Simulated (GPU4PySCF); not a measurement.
C13H10. Atoms are numbered in the order given.

```xyz
23

C      3.4472     0.0000    -0.1138
C      3.0035     0.0000     1.2072
C      1.6437     0.0000     1.4984
C      0.7322     0.0000     0.4482
C      1.1806     0.0000    -0.8838
C      2.5351     0.0000    -1.1678
C      0.0000     0.0000    -1.8258
C     -1.1806     0.0000    -0.8838
C     -2.5351     0.0000    -1.1678
C     -3.4472     0.0000    -0.1138
C     -3.0035     0.0000     1.2072
C     -1.6437     0.0000     1.4984
C     -0.7322     0.0000     0.4482
H      4.5092     0.0000    -0.3222
H      3.7253     0.0000     2.0137
H      1.3050     0.0000     2.5267
H      2.8868     0.0000    -2.1925
H      0.0000    -0.8779    -2.4789
H      0.0000     0.8779    -2.4789
H     -2.8868     0.0000    -2.1925
H     -4.5092     0.0000    -0.3222
H     -3.7253     0.0000     2.0137
H     -1.3050     0.0000     2.5267
```
Charge 0, spin multiplicity 1.

Geometry optimised at B3LYP-D3(BJ)/def2-TZVP. The values are those of a single conformer.

Method: PBE/def2-TZVPD (GPU4PySCF).

ESP charges are fitted to the potential on shells at 1.4 to 2.0 van der Waals radii. The molecule, fluorene, has C2v symmetry, which the fit does not impose: differences between the ESP charges of equivalent atoms (such as C4 and C13) are artefacts of the fit. Atomic charges (e):

| atom | ESP fit | IAO | meta-Löwdin | MBIS |
|---|---|---|---|---|
| C1 | -0.07 | -0.16 | -0.13 | -0.13 |
| C2 | -0.17 | -0.15 | -0.12 | -0.14 |
| C3 | -0.12 | … | -0.13 | -0.16 |
| C4 | -0.06 | -0.01 | 0.00 | 0.01 |
| C5 | 0.27 | … | 0.02 | 0.09 |
| C6 | -0.28 | -0.16 | -0.13 | -0.19 |
| C7 | -0.43 | … | -0.23 | -0.33 |
| C8 | 0.23 | … | 0.02 | 0.09 |
| C9 | -0.26 | -0.16 | -0.13 | -0.19 |
| C10 | -0.11 | -0.16 | -0.13 | -0.13 |
| C11 | -0.14 | -0.15 | -0.12 | -0.14 |
| C12 | -0.18 | … | -0.13 | -0.16 |
| C13 | 0.04 | -0.01 | 0.00 | 0.01 |
| H14 | 0.11 | 0.15 | 0.12 | 0.13 |
| H15 | 0.12 | 0.15 | 0.12 | 0.13 |
| H16 | 0.12 | … | 0.12 | 0.13 |
| H17 | 0.14 | … | 0.12 | 0.14 |
| H18 | 0.14 | … | 0.14 | 0.16 |
| H19 | 0.14 | … | 0.14 | 0.16 |
| H20 | 0.14 | … | 0.12 | 0.14 |
| H21 | 0.12 | 0.15 | 0.12 | 0.13 |
| H22 | 0.12 | 0.15 | 0.12 | 0.13 |
| H23 | 0.13 | … | 0.12 | 0.13 |

Problem. Complete the blanks. (An estimate is asked for; the answer gives what the named calculation found.)

Solution. 
- C3, IAO: -0.16
- C5, IAO: 0.01
- C7, IAO: -0.29
- C8, IAO: 0.01
- C12, IAO: -0.16
- H16, IAO: 0.15
- H17, IAO: 0.15
- H18, IAO: 0.17
- H19, IAO: 0.17
- H20, IAO: 0.15
- H23, IAO: 0.15
